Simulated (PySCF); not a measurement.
C2H5GeN2P.
Structure used (PBE0-D3(BJ)/def2-SVP), in Å, numbered top down from 1:
```
atom  x, y, z in Å
N1     0.8767   -2.7201   -0.7377
C2     1.3342   -1.7298   -0.3456
C3     1.9168   -0.4743    0.1075
N4     1.2892    0.5987    0.3287
Ge5   -0.5569    0.8786    0.1446
P6    -1.8383   -1.0095    0.6083
H7     3.0140   -0.5175    0.2376
H8    -0.8713    1.9516    1.1968
H9    -0.7169    1.4527   -1.2749
H10   -1.9402   -1.4221   -0.7526
H11   -3.0299   -0.2176    0.5595
```

Computed with PBE0-D3(BJ)/def2-SVP geometry optimisation, gas phase (PySCF).

Take the most abundant isotopes and a rigid rotor. The values belong to one conformer with, in the numbering `[N:1]#[C:2]/[CH:3]=[N:4]\[GeH2:5][PH2:6]`, C3–N4–Ge5–P6 32°, N4–Ge5–P6–H -95° and 171°.

Q: What are A, B and C (MHz)?

A: Ia = 212.65, Ib = 312.61, Ic = 495.84 u·Å²; 505379 MHz·u·Å²/I gives A = 2377, B = 1617, C = 1019 MHz.

Q: Classify the top.

A: An asymmetric top; Ray's κ = -0.120.

Q: Is it planar, by Δ = Ic − Ia − Ib?

A: Not planar: Δ = Ic − Ia − Ib = -29.42 u·Å². For a rigid frame Δ = −2 Σ m c², so Σ m c² = 14.71 u·Å² lies off the ab plane: 4.66 from hydrogen and 10.05 from heavier atoms. The atom farthest from that plane is 1.63 Å away.

Q: Which types of transition are allowed, and where do some lines up to J = 3 fall?

A: The dipole components are |μa| = 1.34 D, |μb| = 1.18 D, |μc| = 0.33 D. The squared components, which scale the intensities, stand as 1.00 : 0.78 : 0.06 (a : b : c). Some of the stronger lines:

```json
{"type": "a", "branch": "Q", "J(Ka,Kc)": "3(2,1) ← 3(2,2)", "MHz": "1019", "lower level (cm⁻¹)": "0.669"}
{"type": "a", "branch": "Q", "J(Ka,Kc)": "2(1,1) ← 2(1,2)", "MHz": "1792", "lower level (cm⁻¹)": "0.269"}
{"type": "b", "branch": "Q", "J(Ka,Kc)": "2(2,0) ← 2(1,1)", "MHz": "2519", "lower level (cm⁻¹)": "0.329"}
{"type": "b", "branch": "Q", "J(Ka,Kc)": "3(2,1) ← 3(1,2)", "MHz": "2597", "lower level (cm⁻¹)": "0.616"}
{"type": "b", "branch": "R", "J(Ka,Kc)": "1(1,1) ← 0(0,0)", "MHz": "3396", "lower level (cm⁻¹)": "0.000"}
{"type": "a", "branch": "Q", "J(Ka,Kc)": "3(1,2) ← 3(1,3)", "MHz": "3519", "lower level (cm⁻¹)": "0.499"}
{"type": "b", "branch": "Q", "J(Ka,Kc)": "2(2,1) ← 2(1,2)", "MHz": "4072", "lower level (cm⁻¹)": "0.269"}
{"type": "b", "branch": "Q", "J(Ka,Kc)": "3(3,0) ← 3(2,1)", "MHz": "4469", "lower level (cm⁻¹)": "0.703"}
{"type": "b", "branch": "Q", "J(Ka,Kc)": "3(2,2) ← 3(1,3)", "MHz": "5097", "lower level (cm⁻¹)": "0.499"}
{"type": "a", "branch": "R", "J(Ka,Kc)": "3(1,3) ← 2(1,2)", "MHz": "6883", "lower level (cm⁻¹)": "0.269"}
{"type": "a", "branch": "R", "J(Ka,Kc)": "3(0,3) ← 2(0,2)", "MHz": "7128", "lower level (cm⁻¹)": "0.256"}
{"type": "a", "branch": "R", "J(Ka,Kc)": "3(1,2) ← 2(1,1)", "MHz": "8609", "lower level (cm⁻¹)": "0.329"}
{"type": "b", "branch": "R", "J(Ka,Kc)": "2(2,0) ← 1(1,1)", "MHz": "8986", "lower level (cm⁻¹)": "0.113"}
{"type": "b", "branch": "R", "J(Ka,Kc)": "3(2,2) ← 2(1,1)", "MHz": "10187", "lower level (cm⁻¹)": "0.329"}
{"type": "b", "branch": "R", "J(Ka,Kc)": "3(2,1) ← 2(1,2)", "MHz": "12999", "lower level (cm⁻¹)": "0.269"}
{"type": "b", "branch": "R", "J(Ka,Kc)": "3(3,1) ← 2(2,0)", "MHz": "13090", "lower level (cm⁻¹)": "0.413"}
```

Q: Estimate the classical rotational partition function at 50 K, 100 K and 298.15 K.

A: Point group C1, symmetry number σ = 1; q = (√π/σ)·√((kT/h)³/(ABC)), k/h = 20836.6 MHz/K: 30100 at 50 K, 85200 at 100 K, 439000 at 298.15 K.

PBE0-D3(BJ)/def2-SVP frequencies: not computed here. No vibrational averaging or centrifugal distortion is included, and the geometry carries the error of its method. Quadrupole hyperfine structure (14N) is left out.

Cost: the PBE0-D3(BJ)/def2-SVP geometry optimisation behind this (11 atoms in its input) needed 2.5 min of wall time on one thread of Arm Neoverse V1, with a peak memory of 0.55 GiB. The host was shared, so the time is rough.
